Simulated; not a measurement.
Reaction (silylene formation by 1,1-elimination): `OC(F)(F)[SiH2]Cl` → `OC(F)F` + `[SiH]Cl`

Program: an electronic-structure code. Geometries: PBE0-D4/def2-TZVP. ΔE: electronic, gas phase. CCSD(T)/CBS is the MP2 limit (def2-TZVPP, def2-QZVPP) plus CCSD(T) − MP2 in def2-TZVPP, frozen cores. This one scheme is used for every species. Functionals use def2-TZVPP. One conformer a species, not always the lowest.

| level | ΔE (kJ/mol) |
| --- | --- |
| r2SCAN | 176.0 |
| MP2/CBS(def2) | 176.5 |

Task: What does CCSD(T)/CBS give? (Estimate.)

Result: the program gave: +161.1 kJ/mol. The listed levels differ from it by 14.9, 15.4 kJ/mol.

Largest T1 diagnostic among the species: 0.013.

The D4 term adds +15.3 kJ/mol with B3LYP and +8.4 kJ/mol with PBE0; it sums over pairs of atoms, weighted by their polarisabilities, and B3LYP, whose exchange is more repulsive, gets the larger term. From PBE to PBE0 (25 % exact exchange), in def2-TZVPP and without D4, ΔE moves by +8.4 kJ/mol.

B3LYP here is the variant with VWN-RPA as its local correlation; programs differ in this.

CCSD(T)/CBS has its own doubt, a few kJ/mol and more with outer-core shells, so smaller differences from it don't rank the levels.

Wall-clock times of runs on species here (3 to 9 atoms): PBE0-D4/def2-TZVPP single point (3 runs), 0.91 to 3.6 s each on 2 to 4 threads; PBE0-D4/def2-TZVP vibrational analysis (2 runs), 11 to 39 s each on 2 threads. The processor was Arm Neoverse V1 (where recorded). Some hosts were shared, and the program was a development build.
